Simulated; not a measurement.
Er II, configuration [Kr] 4d10 4f12 5s1.75 5p6 6s1 7s0.25 (fractional occupations, a model configuration).

Method: Dirac Kohn-Sham, PW91, spin-unpolarised, spherical densities, finite nucleus; open shells are shared between the two j in proportion to 2j + 1; Fermi nuclear charge, rms radius 5.2516 fm; computed with a radial shooting solver on a logarithmic mesh with Libxc functionals.

Energy parts (hartree):
total: -13099.0601
kinetic: 14454.6150
electron-nucleus: -32385.4527
Hartree: 5112.2446
exchange-correlation: -280.4670

Orbitals (lengths in bohr, moments of r in powers of bohr):
\begin{tabular}{lrrr}
orbital & occ. & eigenvalue (hartree) & <r> \\ \hline
1s1/2 & 2 & -2106.046 & 0.02037 \\
2s1/2 & 2 & -353.8999 & 0.08590 \\
2p1/2 & 2 & -337.1589 & 0.07146 \\
2p3/2 & 4 & -303.4544 & 0.07874 \\
3s1/2 & 2 & -79.54453 & 0.2249 \\
3p1/2 & 2 & -72.18588 & 0.2146 \\
3p3/2 & 4 & -65.10707 & 0.2283 \\
3d3/2 & 4 & -52.49941 & 0.2012 \\
3d5/2 & 6 & -50.95221 & 0.2055 \\
4s1/2 & 2 & -15.95383 & 0.5081 \\
4p1/2 & 2 & -13.01160 & 0.5172 \\
4p3/2 & 4 & -11.41881 & 0.5487 \\
4d3/2 & 4 & -6.57222 & 0.5775 \\
4d5/2 & 6 & -6.28289 & 0.5887 \\
4f5/2 & 5.14286 & -0.47098 & 0.8076 \\
4f7/2 & 6.85714 & -0.43091 & 0.8268 \\
5s1/2 & 1.75 & -2.23642 & 1.250 \\
5p1/2 & 2 & -1.43996 & 1.409 \\
5p3/2 & 4 & -1.23981 & 1.517 \\
6s1/2 & 1 & -0.37049 & 3.507 \\
6p1/2 & 0 & -0.24040 & 4.399 \\
6p3/2 & 0 & -0.22298 & 4.685 \\
7s1/2 & 0.25 & -0.12911 & 8.181 \\
\end{tabular}

The highest occupied level is 7s1/2 at -3.513 eV. The configuration is held as typed, so some empty levels lie below it. The density falls to 0.001 e/bohr^3 at r = 4.31 bohr. Summed over all electrons, <r^2> = 69.14 bohr^2, which gives a Langevin (diamagnetic) susceptibility term of -54.8 x 10^-6 cm^3/mol.

The run behind this took 0.28 s (wall time) on one thread (processor not recorded).
